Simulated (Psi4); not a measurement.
C₃H₁₀Si, charge -1, doublet, at the geometry of the source list (a state made from the parent by changing its charge; the spin is typed, not shown lowest) (a gas-phase anion, which may not be bound at this level).

Psi4 was given this input:
```
memory 2 GB

molecule {
-1 2
  Si    0.06090000    0.22490000    0.46560000
  C    -0.93200000    1.38420000   -0.67160000
  C     1.76960000   -0.11080000   -0.30300000
  C    -0.87690000   -1.41820000    0.67490000
  H     0.23360000    0.86220000    1.78490000
  H    -1.08030000    0.94810000   -1.65580000
  H    -1.91320000    1.59710000   -0.25810000
  H    -0.42270000    2.33340000   -0.80880000
  H     2.36230000   -0.76890000    0.32530000
  H     1.68360000   -0.58130000   -1.27870000
  H     2.33130000    0.80940000   -0.43310000
  H    -1.02380000   -1.91880000   -0.27830000
  H    -1.85700000   -1.25970000    1.11460000
  H    -0.33550000   -2.10170000    1.32220000
}

set basis 6-31g
set reference uhf

energy('mp2')
print_variables()
```

Give the SCF-reference <S^2> at the level MP2/6-31G (Psi4).

0.756

Estimate the MP2 correlation energy that MP2/6-31G returns for this input.

-0.3505 Eh

What number of basis functions does MP2/6-31G give?

60

Predict the nuclear repulsion energy from MP2/6-31G.

173.7586 Eh

Predict the total energy from MP2/6-31G.

-11114.3318 eV

A gas-phase anion may not be bound at this level; its values then depend on the basis.

These values belong to the state on which the SCF converged, which isn't shown to be the lowest.
